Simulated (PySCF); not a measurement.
cyclopentadiene (C$_{5}$H$_{6}$), singlet, geometry from GFN2-xTB. Base run: M062X/6-31G, TDA in PySCF.

The PySCF input:
```python
from pyscf import gto, scf, dft, tdscf

mol = gto.Mole()
mol.atom = '''
    C    -0.956664    0.738825   -0.183556
    C     0.318299    1.146122   -0.145336
    C     1.208018   -0.028063    0.097600
    C     0.237635   -1.159037    0.190252
    C    -1.006775   -0.693213    0.024923
    H    -1.826114    1.351867   -0.341713
    H     0.690269    2.147128   -0.265002
    H     1.788762    0.085267    1.015655
    H     1.922687   -0.171487   -0.715795
    H     0.539001   -2.175685    0.364319
    H    -1.917683   -1.264895    0.039239
'''
mol.basis = '6-31g'
mol.charge = 0
mol.spin = 0
mol.verbose = 4
mol.build()

mf = dft.RKS(mol)
mf.xc = 'm062x'
mf.kernel()
td = mf.TDA()
td.nstates = 5
td.kernel()
td.analyze()
```

The base run was repeated with changes; each row names its change, and settings that it needs were set with it.

| change | first excitation (eV) | oscillator strength of the first | second (eV) | core-seconds (rough) | outcome |
|---|---|---|---|---|---|
| base | 6.06 | 0.152 | 7.53 | 100 | converged |
| functional = camb3lyp | 5.92 | 0.151 | 7.43 | 80 | converged |
| functional = b3lyp | [?] | [?] | [?] | 40 | converged |
| states = triplets | 3.61 | - | 5.67 | 100 | converged |
| response = full linear response | - | - | - | - | cut at the time limit |
| functional = hf | 5.92 | 0.145 | 8.96 | 2 | converged |
| nstates = 10 | 6.06 | 0.152 | 7.53 | 100 | converged |
| conv_tol = 1e-3 | 6.06 | 0.152 | 7.53 | 90 | converged |
| functional = wb97x | [?] | [?] | [?] | 80 | converged |

Task: Fill in the missing entries.

Result: 
- functional = b3lyp, first excitation (eV): 5.77
- functional = b3lyp, oscillator strength of the first: 0.147
- functional = b3lyp, second (eV): 6.97
- functional = wb97x, first excitation (eV): 6.03
- functional = wb97x, oscillator strength of the first: 0.156
- functional = wb97x, second (eV): 7.67

An iterative solver can miss low states, so a row lists the states that it found.
